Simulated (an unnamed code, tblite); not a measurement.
Forces on Al(NMe3)H3 (C₃H₁₂AlN) at its PBE-D4/def2-SVP geometry. The state is a singlet with charge 0.

The xTB rows come from tblite. Another isomer (singlet) lies 1.78 eV lower at PBE0-D4/def2-TZVP; other spin states weren't run for this one.

GFN1-xTB (tblite), largest force 0.61 eV/Å:

```xyz
17
positions Å, forces eV/Å
Al    0.859    1.344   -1.115    0.170    0.266   -0.221
C    -0.319   -1.307   -0.737   -0.194   -0.389    0.124
C     0.838   -0.430    1.211   -0.066   -0.294    0.336
C    -1.341    0.451    0.594   -0.304   -0.197    0.270
N    -0.067   -0.104    0.087    0.178    0.276   -0.229
H    -0.815   -2.103   -0.138    0.248    0.388   -0.313
H     0.641   -1.689   -1.132   -0.401    0.200    0.230
H    -0.967   -1.036   -1.593    0.267   -0.069    0.422
H     1.798   -0.808    0.811   -0.465    0.150    0.123
H     1.039    0.487    1.797   -0.150   -0.388   -0.285
H     0.386   -1.201    1.875    0.239    0.386   -0.322
H    -1.134    1.370    1.175   -0.030   -0.437   -0.249
H    -1.991    0.716   -0.262    0.324   -0.166    0.349
H    -1.866   -0.286    1.242    0.250    0.379   -0.322
H    -0.294    1.548   -2.233    0.459   -0.042    0.391
H     2.183    0.524   -1.558   -0.476    0.347    0.138
H     1.050    2.523   -0.023   -0.050   -0.409   -0.443
```

GFN2-xTB (tblite), largest force 0.59 eV/Å:

```
Al 0.015 0.022 -0.018
C -0.005 0.162 0.243
C -0.243 -0.021 -0.161
C 0.209 -0.202 -0.032
N -0.143 -0.226 0.187
H 0.251 0.389 -0.322
H -0.479 0.263 0.214
H 0.363 -0.076 0.456
H -0.518 0.233 0.151
H -0.120 -0.445 -0.364
H 0.247 0.391 -0.322
H -0.049 -0.476 -0.342
H 0.397 -0.133 0.411
H 0.248 0.388 -0.325
H 0.265 -0.095 0.317
H -0.361 0.165 0.148
H -0.076 -0.340 -0.241
```

PBE-D4/def2-TZVP (unnamed code), largest force 0.30 eV/Å:

```
Al -0.032 -0.051 0.042
C -0.052 -0.243 -0.165
C 0.181 -0.066 0.227
C -0.256 0.111 0.103
N 0.073 0.112 -0.095
H 0.125 0.212 -0.136
H -0.245 0.120 0.122
H 0.169 -0.048 0.242
H -0.270 0.099 0.084
H -0.073 -0.234 -0.172
H 0.099 0.194 -0.178
H -0.030 -0.254 -0.156
H 0.191 -0.083 0.215
H 0.146 0.174 -0.166
H 0.039 -0.016 0.047
H -0.053 0.024 0.024
H -0.013 -0.051 -0.035
```

Wall time with 17 atoms in the input: PBE-D4/def2-TZVP single point in the unnamed code, 5.5 s on 4 threads, on Arm Neoverse N1. Time covers all that its run computed. The hosts were shared, and the unnamed code was a development build.
